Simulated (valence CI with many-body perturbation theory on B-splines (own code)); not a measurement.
E1 transitions of Cn106+

Computed by valence CI with perturbative core correlation (CI+MBPT): four valence electrons over a frozen Dirac-Fock core [He], a basis of 11 s, 11 p, 9 d, 7 f, 5 g, 2 h, 1 i functions for each j, with the one-electron correlation potential Σ1, the two-electron term Σ2, the three-electron term Σ3, Breit, model QED; selected CI, second order for the rest (own B-spline code, finite nucleus).

The last digits are not significant, and no measured levels were compared; by estimate large intervals hold to a few tenths of a per cent, small ones and those within an open d or f shell to about a per cent. Among the levels kept, up to 270 cm⁻¹ of a level comes from second order outside the variational space, and about a tenth of that is noise between levels of different J, which matters for small intervals. The start configuration was taken from a lighter ion of the sequence.

Lines 151 to 200 of 206 in falling wavelength, among levels below 2887.0 Ry, chosen from the strongest by gf and those to the six lowest levels. Wavelengths and rates use the calculated energies. Electric multipoles are in the length gauge, E1 and E2 with the static RPA response of the core. Weak lines are less certain than strong ones. Lines between different terms over intervals too small for the method are left out, as are lines whose strength nearly cancels. The highest levels of a list are the least certain.

Levels are named by their leading jj configuration (3d3/2^4 stands for four electrons in 3d with j = 3/2), which in mixed levels can hold well under half, so a name can repeat and another be missing. Letters in brackets count levels of one name in rising energy.

```tsv
λ vac (Å)	Upper	Lower	A (s⁻¹)	S (a.u.) with core polarisation	S without
1.029	(2s 2p3/2^3) J=1	(2s^2 2p3/2^2) J=2	1.61e+15	2.59e-03	2.60e-03
1.025	(2p1/2 2p3/2^3) J=2	(2s 2p1/2 2p3/2^2) J=3	4.61e+14	1.22e-03	1.23e-03
1.023	(2p1/2 2p3/2^3) J=1	(2s 2p1/2 2p3/2^2) J=2 [a]	5.51e+14	8.73e-04	8.74e-04
1.022	(2p1/2 2p3/2^3) J=2	(2s 2p1/2 2p3/2^2) J=2 [a]	5.97e+12	1.57e-05	1.57e-05
1.021	(2s 2p1/2^2 3d5/2) J=2	(2s 2p1/2 2p3/2^2) J=2 [b]	4.91e+09	1.29e-08	1.29e-08
1.013	(2s^2 2p1/2 3d5/2) J=3	(2s^2 2p3/2^2) J=2	2.89e+08	1.04e-09	1.03e-09
1.013	(2s^2 2p1/2 3d5/2) J=2	(2s^2 2p3/2^2) J=2	4.62e+09	1.19e-08	1.19e-08
0.6620	(2s^2 2p1/2 3p1/2) J=1	(2s 2p1/2^2 2p3/2) J=1	5.97e+11	2.57e-07	2.56e-07
0.6577	(2s^2 2p1/2 3p1/2) J=0	(2s 2p1/2^2 2p3/2) J=1	5.11e+13	7.18e-06	7.18e-06
0.6562	(2s^2 2p1/2 3p1/2) J=1	(2s 2p1/2^2 2p3/2) J=2	1.26e+12	5.25e-07	5.25e-07
0.6490	(2s 2p1/2^2 3s) J=1	(2s 2p1/2^2 2p3/2) J=1	3.66e+14	1.48e-04	1.48e-04
0.6459	(2s 2p1/2^2 3s) J=0	(2s 2p1/2^2 2p3/2) J=1	2.13e+15	2.83e-04	2.83e-04
0.6434	(2s 2p1/2^2 3s) J=1	(2s 2p1/2^2 2p3/2) J=2	1.88e+15	7.42e-04	7.41e-04
0.6427	(2s^2 2p1/2 3s) J=1	(2s^2 2p1/2 2p3/2) J=2	1.86e+15	7.32e-04	7.31e-04
0.6425	(2s^2 2p1/2 3s) J=0	(2s^2 2p1/2 2p3/2) J=1	2.24e+15	2.93e-04	2.93e-04
0.6425	(2s^2 2p1/2 3s) J=1	(2s^2 2p1/2 2p3/2) J=1	3.71e+14	1.46e-04	1.45e-04
0.6210	(2s 2p1/2^2 3p1/2) J=1	(2s^2 2p1/2 2p3/2) J=2	1.32e+12	4.69e-07	4.69e-07
0.6207	(2s 2p1/2^2 3p1/2) J=1	(2s^2 2p1/2 2p3/2) J=1	3.86e+11	1.37e-07	1.37e-07
0.6204	(2s 2p1/2^2 3p1/2) J=0	(2s^2 2p1/2 2p3/2) J=1	1.04e+13	1.22e-06	1.22e-06
0.5612	(2s^2 2p1/2 3p3/2) J=2	(2s 2p1/2^2 2p3/2) J=1	8.37e+11	3.65e-07	3.65e-07
0.5611	(2s^2 2p1/2 3p3/2) J=1	(2s 2p1/2^2 2p3/2) J=1	1.77e+11	4.63e-08	4.62e-08
0.5570	(2s^2 2p1/2 3p3/2) J=2	(2s 2p1/2^2 2p3/2) J=2	1.22e+11	5.20e-08	5.19e-08
0.5569	(2s^2 2p1/2 3p3/2) J=1	(2s 2p1/2^2 2p3/2) J=2	4.14e+10	1.06e-08	1.06e-08
0.5456	(2s 2p1/2^2 3d3/2) J=1	(2s 2p1/2^2 2p3/2) J=1	1.14e+15	2.75e-04	2.75e-04
0.5456	(2s 2p1/2^2 3d3/2) J=2	(2s 2p1/2^2 2p3/2) J=1	1.13e+14	4.52e-05	4.52e-05
0.5417	(2s 2p1/2^2 3d3/2) J=1	(2s 2p1/2^2 2p3/2) J=2	2.38e+14	5.61e-05	5.61e-05
0.5417	(2s 2p1/2^2 3d3/2) J=2	(2s 2p1/2^2 2p3/2) J=2	1.33e+15	5.23e-04	5.23e-04
0.5413	(2s^2 2p1/2 3d3/2) J=2	(2s^2 2p1/2 2p3/2) J=2	1.30e+15	5.07e-04	5.07e-04
0.5411	(2s^2 2p1/2 3d3/2) J=2	(2s^2 2p1/2 2p3/2) J=1	1.45e+14	5.69e-05	5.69e-05
0.5407	(2s^2 2p1/2 3d3/2) J=1	(2s^2 2p1/2 2p3/2) J=2	2.34e+14	5.49e-05	5.49e-05
0.5405	(2s^2 2p1/2 3d3/2) J=1	(2s^2 2p1/2 2p3/2) J=1	1.20e+15	2.81e-04	2.81e-04
0.5353	(2p1/2 2p3/2^3) J=1	(2s 2p1/2^2 2p3/2) J=1	1.03e+12	2.34e-07	2.34e-07
0.5351	(2p1/2 2p3/2^3) J=2	(2s 2p1/2^2 2p3/2) J=1	1.13e+11	4.29e-08	4.30e-08
0.5343	(2s 2p1/2 2p3/2^2) J=1 [a]	(2s^2 2p1/2^2) J=0	6.46e+11	1.46e-07	1.46e-07
0.5343	(2s 2p1/2 2p3/2^2) J=1 [b]	(2s^2 2p1/2^2) J=0	1.11e+11	2.50e-08	2.51e-08
0.5336	(2s 2p3/2^3) J=2	(2s^2 2p1/2 2p3/2) J=2	1.57e+11	5.88e-08	5.88e-08
0.5334	(2s 2p3/2^3) J=2	(2s^2 2p1/2 2p3/2) J=1	1.08e+11	4.06e-08	4.06e-08
0.5319	(2s 2p1/2^2 3p3/2) J=2	(2s^2 2p1/2 2p3/2) J=2	2.37e+12	8.81e-07	8.82e-07
0.5317	(2s 2p1/2^2 3p3/2) J=2	(2s^2 2p1/2 2p3/2) J=1	2.41e+13	8.94e-06	8.94e-06
0.5315	(2s 2p1/2^2 3p3/2) J=1	(2s^2 2p1/2 2p3/2) J=2	5.69e+11	1.26e-07	1.26e-07
0.5315	(2p1/2 2p3/2^3) J=1	(2s 2p1/2^2 2p3/2) J=2	1.23e+11	2.73e-08	2.73e-08
0.5313	(2s 2p1/2^2 3p3/2) J=1	(2s^2 2p1/2 2p3/2) J=1	1.83e+12	4.07e-07	4.07e-07
0.5313	(2p1/2 2p3/2^3) J=2	(2s 2p1/2^2 2p3/2) J=2	1.32e+11	4.88e-08	4.89e-08
0.5298	(2s 2p3/2^3) J=1	(2s^2 2p1/2 2p3/2) J=2	1.36e+11	3.00e-08	3.00e-08
0.5296	(2s 2p3/2^3) J=1	(2s^2 2p1/2 2p3/2) J=1	9.90e+11	2.18e-07	2.18e-07
0.5295	(2s 2p1/2^2 3d5/2) J=2	(2s 2p1/2^2 2p3/2) J=1	7.58e+15	2.77e-03	2.78e-03
0.5263	(2s 2p1/2^2 3d5/2) J=3	(2s 2p1/2^2 2p3/2) J=2	8.45e+15	4.26e-03	4.26e-03
0.5257	(2s 2p1/2^2 3d5/2) J=2	(2s 2p1/2^2 2p3/2) J=2	7.91e+14	2.84e-04	2.84e-04
0.5256	(2s^2 2p1/2 3d5/2) J=3	(2s^2 2p1/2 2p3/2) J=2	8.47e+15	4.25e-03	4.25e-03
0.5256	(2s^2 2p1/2 3d5/2) J=2	(2s^2 2p1/2 2p3/2) J=2	8.62e+14	3.09e-04	3.09e-04
```

Timing: the run behind this took 3 min of wall time on one thread of Arm Neoverse V1. The host was shared with other jobs.
